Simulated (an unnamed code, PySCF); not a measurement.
Pair of molecules: SiH4 (SMILES [SiH4]) (first 5 atoms) with C3H4 (SMILES C=C=C); geometry from B3LYP-D3(BJ)/def2-TZVP.
(charge 0, multiplicity 1):
```xyz
12

Si    -0.1137     0.3464     0.2517
H      1.2281     0.6215     0.8093
H     -0.0152     0.2466    -1.2242
H     -1.0399     1.4455     0.6010
H     -0.6271    -0.9333     0.7873
C     -0.4238     0.9505     3.8185
C      0.0814    -0.2476     3.8332
C      0.5865    -1.4449     3.8349
H      0.2028     1.8234     3.6764
H     -1.4873     1.1151     3.9469
H      0.6781    -2.0143     2.9171
H      0.9308    -1.9110     4.7507
```

Quantity: the interaction energy.

Monomers are frozen at their geometry in the pair; levels with a basis set take the counterpoise correction.

Correlated levels freeze the cores. CBS(a, b) extrapolates the correlation energy as X⁻³ and adds the Hartree–Fock energy of set b.

Programs: unnamed code; PySCF for the dispersion terms. Values without a source in brackets are computed.

Costs are ratios of core time to PBE/def2-TZVPPD (roughly 9 s), for whole runs (searches for the state included, and forces where a run took them) on one shared machine, so rough; each difference counts from -1.78 kcal/mol (MP2/CBS(aug-cc-pV(D+d)Z, aug-cc-pV(T+d)Z) + ΔCCSD(T)/aug-cc-pV(D+d)Z, a level with limits of its own).

| level | basis functions | cost | difference (kcal/mol) |
|---|---|---|---|
| SVWN5/def2-TZVPPD | 295 | ×0.7 | -0.99 |
| revPBE/def2-TZVPPD | 295 | ×1 | 3.00 |
| PBE/def2-TZVPPD | 295 | ×1 | 1.40 |
| PBE-D3(BJ)/def2-TZVPPD | 295 | ×1 | -0.23 |
| MP2/aug-cc-pV(T+d)Z | 377 | ×1 | -0.03 |
| B3LYP-D3(BJ)/def2-TZVPPD | 295 | ×1 | -0.22 |
| BHLYP/def2-TZVPPD | 295 | ×1 | 1.93 |
| BHLYP-D3(BJ)/def2-TZVPPD | 295 | ×1 | -0.15 |
| CAM-B3LYP/def2-TZVPPD | 295 | ×2 | 1.70 |
| B97M-V/def2-TZVPPD | 295 | ×3 | 0.08 |
| wB97M-V/def2-TZVPPD | 295 | ×3 | 0.00 |
| CCSD(T)/aug-cc-pV(D+d)Z | 173 | ×10 | 0.46 |
